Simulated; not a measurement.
Trend from Be2+ to Ra2+: ionisation energy by Delta-SCF between NIST ground configurations, and size. Calculated with a radial shooting solver on a logarithmic mesh with Libxc functionals: non-relativistic Kohn-Sham, PBEsol, spin-polarised, spherical densities, point nucleus; open shells are filled with parallel spins first (spin-orbit coupling, left out, can overturn this in heavy ions).

[
 {"species": "Be2+", "configuration": "[He]", "configuration of the ion": "1s1", "IE (eV)": "152.47", "NIST (eV)": "153.90", "kind": "theory", "outermost": "1s", "<r> outermost (bohr)": "0.419"},
 {"species": "Mg2+", "configuration": "[Ne]", "configuration of the ion": "[He] 2s2 2p5", "IE (eV)": "80.346", "NIST (eV)": "80.144", "kind": "exp.", "outermost": "2s", "<r> outermost (bohr)": "0.698"},
 {"species": "Ca2+", "configuration": "[Ar]", "configuration of the ion": "[Ne] 3s2 3p5", "IE (eV)": "50.838", "NIST (eV)": "50.913", "kind": "exp.", "outermost": "3p", "<r> outermost (bohr)": "1.26"},
 {"species": "Sr2+", "configuration": "[Kr]", "configuration of the ion": "[Ar] 3d10 4s2 4p5", "IE (eV)": "42.905", "NIST (eV)": "42.884", "kind": "exp.", "outermost": "4p", "<r> outermost (bohr)": "1.55"},
 {"species": "Ba2+", "configuration": "[Xe]", "configuration of the ion": "[Kr] 4d10 5s2 5p5", "IE (eV)": "36.098", "NIST (eV)": "35.844", "kind": "exp.", "outermost": "5p", "<r> outermost (bohr)": "1.91"},
 {"species": "Ra2+", "configuration": "[Rn]", "configuration of the ion": "[Hg] 6p5", "IE (eV)": "33.161", "NIST (eV)": "31", "kind": "theory", "outermost": "6p", "<r> outermost (bohr)": "2.11"}
]

Reference values: NIST Atomic Spectra Database (exp. = measured, semi-emp. = semi-empirical, theory = theoretical value adopted there). Relativity is left out here, which matters for elements this heavy. Open shells are spherical and high-spin; term and fine-structure splittings are not resolved.

Time and hardware: 12 timed runs behind this took 0.02 to 0.17 s of wall time each (median 0.09 s), on one thread (processor not recorded).
